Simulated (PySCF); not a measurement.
## How methods differ on the ionisation energy of Cf²⁺

Cf²⁺ [Rn] 5f10 (high-spin determinant) → Cf³⁺ [Rn] 5f9 (high-spin determinant), as a difference of total energies. Calculation: PySCF 2.14, in cc-pwCVTZ-X2C; scalar relativity by spin-free X2C-1e. Correlated levels: valence: [Xe] 4f14 5d10 frozen; valence and next inner shell: [Kr] 4d10 4f14 frozen. The calculations carry no spin-orbit coupling.

```csv
method,ionisation energy (eV)
UHF,20.155
LDA,24.426
PBE,24.163
PBE0,23.495
r2SCAN,23.857
MP2 (valence),23.825
SCS-MP2 (valence),23.718
MP2 (valence and next inner shell),23.809
SCS-MP2 (valence and next inner shell),23.527
```

**Question.** How much does correlation contribute at MP2 (valence and next inner shell)?

**Answer.** 23.809 − (20.155) = 3.654 eV, measured against UHF.

A first-order spin-orbit estimate (lowest level to lowest level, LS coupling) adds 0.162 eV.

One determinant can mix LS terms or lose the atom's symmetry, so its energy needn't be that of a pure term.

For comparison: 22.4 ± 0.4 eV (semi-empirical (NIST evaluation); NIST Atomic Spectra Database, ionization energies).
